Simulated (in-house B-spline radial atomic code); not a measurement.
RPA and G0W0 on r2SCAN: At2+

Configuration [Xe] 4f14 5d10 6s2 6p3, highest spin, mean-field start r2SCAN. Computed with a B-spline radial code for spherical atoms: all electrons, scalar-relativistic (spin-free one-electron X2C), finite nucleus, each spin shell either full or empty, empty states to l = 9 with an (l + 1/2)⁻⁴ tail; G0W0 by contour deformation at full frequency.

Without the two-electron picture change, the correlation of inner shells comes somewhat too large for so heavy an element.

Spin-orbit coupling, left out, splits p levels strongly here.

Command:
```bash
python run_gw.py task.json out
```
Settings (radii: box in bohr, nucleus in fm):
```
Z                        85
electrons                83
configuration            [Xe] 4f14 5d10 6s2 6p3
hamiltonian              x2c
method                   r2scan
lmax                     9
rms_radius               5.53912
spin_polarised           True
box_radius               17.55
intervals                68
```

Run time, properties included: 12 s on 1 thread of Arm Neoverse N1 (shared host).

Energies (hartree):

```tsv
term	value
mean-field total	-22872.79097
Hartree-Fock functional on these orbitals	-22866.42600
direct second order	-8.3904
second-order exchange	2.0727
SOSEX correction	1.9569
```

What is the RPA correlation energy, and what remains with SOSEX?

RPA gives -7.3953 hartree (-2.42 eV per electron); RPA + SOSEX gives -5.4384, and the second-order doubles -6.3177 hartree (no singles). SOSEX takes back 26 % of the RPA value.

Quasi-particle levels (eV):

```json
{"level": "6p up", "occupied": "yes", "mean field": "-24.580", "Σx - vxc": "-3.96", "Σc": "?", "QP weight": "?", "G0W0": "?"}
{"level": "6s down", "occupied": "yes", "mean field": "-35.78", "Σx - vxc": "-2.86", "Σc": "-2.23", "QP weight": "0.930", "G0W0": "-40.87"}
{"level": "6p down", "occupied": "no", "mean field": "-20.878", "Σx - vxc": "5.38", "Σc": "-2.45", "QP weight": "0.938", "G0W0": "-17.949"}
```

G0W0 = mean field + (Σx - vxc) + Σc, with Σc (partial-wave tail included) taken at the quasi-particle energy. Only the outer levels were computed. Levels of low weight are left out.

Where does G0W0 put 6p up?

At -29.078 eV, with Σc = -0.54 eV and a quasi-particle weight of 0.938. The tabulated removal energy is 26.58 ± 0.05 eV (NIST, semi-empirical); the calculation leaves out spin-orbit coupling, Breit and QED terms, and what these don't explain is the method's own error.
